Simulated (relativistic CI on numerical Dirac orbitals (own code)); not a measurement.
## Inner-shell lines of Re LXII

Computed by Dirac-Coulomb-Breit CI, separate exchange-only KLI orbitals for each configuration, model QED (radiative potential, 1s self-energy scaled to tabulated hydrogen-like ionisation energies), valence Slater integrals scaled by 0.85 (own radial code, finite nucleus).

CI space (outside the closed core 2s2 2p6): 1s²3s²3p², 1s3s²3p³, 1s3s²3p²4p, 1s3s3p⁴, 1s²3s3p³, 1s3s3p³4p. Levels of other configurations are missing.

The table holds the strongest lines. The upper levels have an inner-shell vacancy. Auger decay, open to those above the ionisation limit, is not computed, and radiative decays to configurations outside the model are missing too. Absolute energies can be off by a few tenths of a per cent, and at this charge the scaling can make term splittings too narrow, so close lines can change order. LS names give the leading component, which can be well under half, for lower levels too. Brackets number the levels in order of energy.

| λ (Å) | Upper | Lower | A (s⁻¹) | gA (s⁻¹) |
| --- | --- | --- | --- | --- |
| 0.177506 | 1s3s²3p³ ³P°2 [16] | 1s²3s²3p² ¹D2 [3] | 1.90e+15 | 9.52e+15 |
| 0.177487 | 1s3s²3p³ ⁵S°2 [18] | 1s²3s²3p² ³P2 [6] | 1.74e+15 | 8.71e+15 |
| 0.177484 | 1s3s²3p³ ³P°2 [16] | 1s²3s²3p² ³P1 [2] | 1.94e+15 | 9.71e+15 |
| 0.177478 | 1s3s²3p³ ¹P°1 [17] | 1s²3s²3p² ¹D2 [3] | 3.34e+15 | 1.00e+16 |
| 0.17747 | 1s3s²3p³ ³D°3 [19] | 1s²3s²3p² ³P2 [6] | 2.59e+15 | 1.82e+16 |
| 0.177463 | 1s3s²3p³ ³S°1 [20] | 1s²3s²3p² ³P2 [6] | 2.68e+15 | 8.05e+15 |
| 0.176557 | 1s3s3p⁴ ⁵P3 [24] | 1s²3s3p³ ³P°2 [4] | 1.52e+15 | 1.06e+16 |
| 0.176522 | 1s3s²3p³ ⁵S°2 [18] | 1s²3s²3p² ¹D2 [3] | 1.24e+15 | 6.21e+15 |
| 0.176512 | 1s3s²3p³ ¹P°1 [17] | 1s²3s²3p² ³P0 [1] | 5.31e+15 | 1.59e+16 |
| 0.176506 | 1s3s²3p³ ³D°3 [19] | 1s²3s²3p² ¹D2 [3] | 1.39e+15 | 9.74e+15 |
| 0.176504 | 1s3s3p⁴ ³D1 [27] | 1s²3s3p³ ³D°1 [5] | 6.94e+15 | 2.08e+16 |
| 0.176492 | 1s3s3p⁴ ³P2 [25] | 1s²3s3p³ ³P°2 [4] | 7.04e+15 | 3.52e+16 |
| 0.176491 | 1s3s3p⁴ ³P2 [28] | 1s²3s3p³ ³D°1 [5] | 1.39e+15 | 6.97e+15 |
| 0.176478 | 1s3s²3p³ ³S°1 [20] | 1s²3s²3p² ³P1 [2] | 6.59e+15 | 1.98e+16 |
| 0.176458 | 1s3s²3p³ ¹D°2 [21] | 1s²3s²3p² ¹D2 [3] | 6.03e+15 | 3.01e+16 |
| 0.176455 | 1s3s3p⁴ ³S1 [26] | 1s²3s3p³ ³P°2 [4] | 3.40e+15 | 1.02e+16 |
| 0.176455 | 1s3s²3p³ ³P°1 [22] | 1s²3s²3p² ¹D2 [3] | 3.34e+15 | 1.00e+16 |
| 0.176437 | 1s3s²3p³ ¹D°2 [21] | 1s²3s²3p² ³P1 [2] | 1.35e+15 | 6.73e+15 |
| 0.176435 | 1s3s²3p³ ³P°2 [30] | 1s²3s²3p² ³P2 [6] | 4.11e+15 | 2.06e+16 |
| 0.176408 | 1s3s²3p³ ¹P°1 [31] | 1s²3s²3p² ³P2 [6] | 6.57e+15 | 1.97e+16 |
| 0.169804 | 1s3s3p³4p ³D3 [54] | 1s²3s3p³ ³P°2 [4] | 9.38e+14 | 6.57e+15 |
| 0.169745 | 1s3s²3p²4p ³D°3 [48] | 1s²3s²3p² ¹D2 [3] | 9.36e+14 | 6.55e+15 |
| 0.169679 | 1s3s²3p²4p ³D°3 [90] | 1s²3s²3p² ³P2 [6] | 9.49e+14 | 6.64e+15 |
| 0.169424 | 1s3s3p³4p ³P2 [77] | 1s²3s3p³ ³P°2 [4] | 1.08e+15 | 5.42e+15 |
| 0.169417 | 1s3s3p³4p ⁵P3 [78] | 1s²3s3p³ ³P°2 [4] | 9.97e+14 | 6.98e+15 |
| 0.169406 | 1s3s3p³4p ³P1 [79] | 1s²3s3p³ ³P°2 [4] | 1.99e+15 | 5.97e+15 |
| 0.169385 | 1s3s²3p²4p ³D°1 [45] | 1s²3s²3p² ³P0 [1] | 2.09e+15 | 6.28e+15 |
| 0.169379 | 1s3s3p³4p ³P1 [87] | 1s²3s3p³ ³D°1 [5] | 1.70e+15 | 5.09e+15 |
| 0.169378 | 1s3s3p³4p ⁵P3 [80] | 1s²3s3p³ ³P°2 [4] | 8.26e+14 | 5.78e+15 |
| 0.169352 | 1s3s²3p²4p ³D°3 [66] | 1s²3s²3p² ¹D2 [3] | 7.68e+14 | 5.38e+15 |
| 0.169346 | 1s3s²3p²4p ³P°2 [62] | 1s²3s²3p² ³P1 [2] | 1.54e+15 | 7.70e+15 |
| 0.169335 | 1s3s²3p²4p ³D°1 [64] | 1s²3s²3p² ³P1 [2] | 1.65e+15 | 4.94e+15 |
| 0.169329 | 1s3s²3p²4p ³F°3 [68] | 1s²3s²3p² ¹D2 [3] | 1.25e+15 | 8.75e+15 |
| 0.169298 | 1s3s²3p²4p ³P°2 [108] | 1s²3s²3p² ³P2 [6] | 1.95e+15 | 9.74e+15 |
| 0.16929 | 1s3s²3p²4p ³D°3 [111] | 1s²3s²3p² ³P2 [6] | 1.52e+15 | 1.06e+16 |

Timing: the calculation behind this needed 0.62 s of wall time on one thread (processor not recorded).
